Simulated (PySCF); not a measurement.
Constitutional and geometric isomers with formula CH3B2N. Isolated molecules, 0 K electronic values unless said otherwise. One relaxed conformer stands for each flexible species; it need not be the lowest. Strings in code marks are SMILES.

The LUMO from two functionals at the same geometries (PBE0-D3(BJ)/def2-TZVP), both in PySCF: PBE-D3(BJ)/def2-TZVP and PBE0-D3(BJ)/def2-TZVP. 

```json
[
 {"species": "`B(C#N)B`", "PBE0-D3(BJ)/def2-TZVP (eV)": "-3.02"},
 {"species": "`[H]/B=C\\B=N`", "PBE0-D3(BJ)/def2-TZVP (eV)": "-1.83"},
 {"species": "`NC1=BB1`", "PBE0-D3(BJ)/def2-TZVP (eV)": "-2.14"},
 {"species": "`C(=BN)=B`", "PBE0-D3(BJ)/def2-TZVP (eV)": "-1.15"}
]
```

Q: What does PBE-D3(BJ)/def2-TZVP give for each?

A: 
- `B(C#N)B`: -3.97
- `[H]/B=C\B=N`: -2.79
- `NC1=BB1`: -3.04
- `C(=BN)=B`: -2.03
Over these rows, drawn at random from the members with no instability flagged (it was tested for open shells, ions and some series alone), PBE minus PBE0-D3(BJ): mean -0.92 eV, from -0.96 eV to -0.88 eV.
